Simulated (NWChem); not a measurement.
Molecule: AlPH6O3; SMILES of its parts P.[Al]([OH])([OH])[OH]

```xyz
11

Al     0.0127    -0.6953    -0.1152
O      1.4846    -1.0216     0.7350
H      2.2430    -1.3043     0.2083
O      0.0479    -0.7038    -1.8456
H     -0.7451    -1.0162    -2.2998
O     -1.4854    -1.0522     0.6748
H     -1.4370    -1.5222     1.5170
P     -0.0191     1.8510     0.2173
H      1.0033     2.6338    -0.3631
H      0.0437     2.3748     1.5274
H     -1.1289     2.5925    -0.2445
```
Atoms are numbered in this order, from 1.

Program: NWChem. Pople sets run with spherical d functions. All runs use the structure optimised with B3LYP/6-31G* (spherical d). Atomic charges in e: unrestrained fits to the electrostatic potential beside Mulliken populations; buried atoms are poorly determined by the fit.

For level B3LYP/def2-SVP:

```
Item          Value
------------  -----
ESP Al1        1.09
Mulliken Al1   0.76
ESP O2        -0.85
Mulliken O2   -0.49
ESP O4        -0.85
Mulliken O4   -0.49
ESP O6        -0.85
Mulliken O6   -0.49
```

Question: How do the values read with level Hartree-Fock/6-31G* instead?

Answer: 
| Property | Result |
|---|---|
| ESP Al1 | 1.33 |
| Mulliken Al1 | 1.37 |
| ESP O2 | -0.98 |
| Mulliken O2 | -0.96 |
| ESP O4 | -0.98 |
| Mulliken O4 | -0.96 |
| ESP O6 | -0.98 |
| Mulliken O6 | -0.96 |
